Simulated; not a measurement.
Computed with an electronic-structure code.

A structure relaxed at PBE0-D4/def2-TZVP, charge 0, multiplicity 1:

```csv
atom,x (Å),y (Å),z (Å)
C1,-1.595,-1.903,0.996
C2,-0.723,-1.195,0.013
C3,-0.467,-1.710,-1.233
C4,0.355,-1.043,-2.161
C5,0.928,0.154,-1.841
C6,0.696,0.726,-0.573
C7,1.255,1.956,-0.178
C8,0.986,2.449,1.067
C9,0.151,1.701,1.918
N10,-0.389,0.556,1.593
C11,-0.134,0.051,0.363
H12,-2.444,-1.279,1.285
H13,-1.049,-2.118,1.917
H14,-1.968,-2.839,0.579
H15,-0.912,-2.660,-1.511
H16,0.529,-1.488,-3.134
H17,1.563,0.677,-2.548
H18,1.894,2.496,-0.870
H19,1.399,3.392,1.404
H20,-0.075,2.077,2.913
```

Q: Give its formula and SMILES.

A: C10H9N, `Cc1cccc2cccnc12`.

Q: Point group (tolerance 0.08 Å, 0.16 Å for H)?

A: Cs.

Q: Summarise the bond lengths by kind.

A: 10 × C–C 1.365 to 1.493 Å; 9 × C–H 1.083 to 1.092 Å; 2 × C–N 1.307 to 1.354 Å.

Wall-clock time of a run on this molecule (20 atoms): PBE0-D4/def2-TZVP relaxation, 22 s. It ran on one NVIDIA H100 GPU, with 4 threads of AMD EPYC 7R13. The host and GPU were shared, so the time is rough. The program was a development build.
